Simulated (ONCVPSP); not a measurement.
## Building the ONCV potential for calcium (PBEsol, scalar-relativistic).

Ca (Z = 20), optimised norm-conserving Vanderbilt (ONCV), made with ONCVPSP 4.0.1 (PBEsol, scalar-relativistic). Core [Ne], reference 3s2 3p6 4s1.75 4p0.25. Waves: 3s+4s: rc 2.30 bohr, ncon 3, nbas 8, qcut 4.9 1/bohr, 2 projectors; 3p+4p: rc 1.85 bohr, ncon 4, nbas 8, qcut 7.2 1/bohr, 2 projectors; d scattering state at 0.08 Ha: rc 2.15 bohr, ncon 4, nbas 8, qcut 4.4 1/bohr, 1 projector. Local part: polynomial inside 1.60 bohr (lpopt 5, dvloc0 0 Ha). Core correction: none.

In the d channel the program set the typed energies aside and used -0.082 Ha.

**Question.** Estimate the cutoffs (Ha) at which the residual kinetic energy of the hardest occupied pseudo-wave falls to 1 and 0.1 mHa per electron.

**Answer.** 15 Ha and 18 Ha. The cutoffs count occupied waves only; projector 1 of the d channel, the hardest unoccupied one, needs 45 Ha at the loose tolerance.

**Question.** What does a ghost test show?

**Answer.** No bound ghost flagged; no localised positive-energy state flagged.

**Question.** Which valence shell sets the plane-wave cutoff?

**Answer.** 3p: 15 Ha for 1 mHa per electron, against 10 Ha for 4p.

**Question.** Tests: 3s2 3p6 4s2 4p0; 3s2 3p6 4s1 4p0; 3s2 3p6 4s0 4p0; 3s2 3p6 4s1 4p1. Which has the largest error in its energy relative to the reference configuration, and how large is it?

**Answer.** 3s2 3p6 4s0 4p0, with -2.3 meV (all-electron minus pseudo) on +17.39 eV.

The ONCVPSP run behind this took 2.8 s on one thread (processor not recorded).
